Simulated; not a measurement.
Consider the redistribution: `C=N[SiH](N)Cl` + `[SiH3][BH][GaH2]` → `C=N[SiH2]Cl` + `[NH2][GaH][BH][SiH3]`.

Gas-phase electronic energies from the program, PBE0-D4/def2-TZVP geometries. CBS: MP2 limit from def2 TZ/QZ plus the TZ coupled-cluster correction, frozen cores. Functionals use def2-TZVPP. For Ga outer-core shells are correlated without core-valence functions, which leaves a few kJ/mol of doubt a bond. Scalar relativity is left out up to krypton. Each species was taken in one conformer, which may not be the lowest.

| level | ΔE (kJ/mol) |
| --- | --- |
| PBE0 | 15.0 |
| HF/def2-SVP | 13.3 |

Task: What does CCSD(T)/CBS give? (An estimate is asked.)

Result: Computed: +8.9 kJ/mol. The listed levels differ from it by 6.1, 4.4 kJ/mol.

Largest T1 diagnostic among the species: 0.015.

From BLYP to BHLYP (50 % exact exchange), in def2-TZVPP and without D4, ΔE moves by +8.8 kJ/mol. In def2-TZVPP, CCSD(T) changes the Hartree–Fock value by −8.7 kJ/mol (the triples alone add −1.5 kJ/mol) and MP2 changes it by −9.2 kJ/mol.

CCSD(T)/CBS has its own doubt, a few kJ/mol and more with outer-core shells, so smaller differences from it don't rank the levels.

Wall-clock times of runs on species here (8 to 11 atoms): PBE0-D4/def2-TZVPP single point (4 runs), 1.3 to 3.5 s each; PBE0-D4/def2-TZVP vibrational analysis (4 runs), 43 s to 2.5 min each. They ran on 2 to 4 threads of various AMD EPYC and Arm Neoverse processors. The hosts were shared with other jobs. The program was a development build.
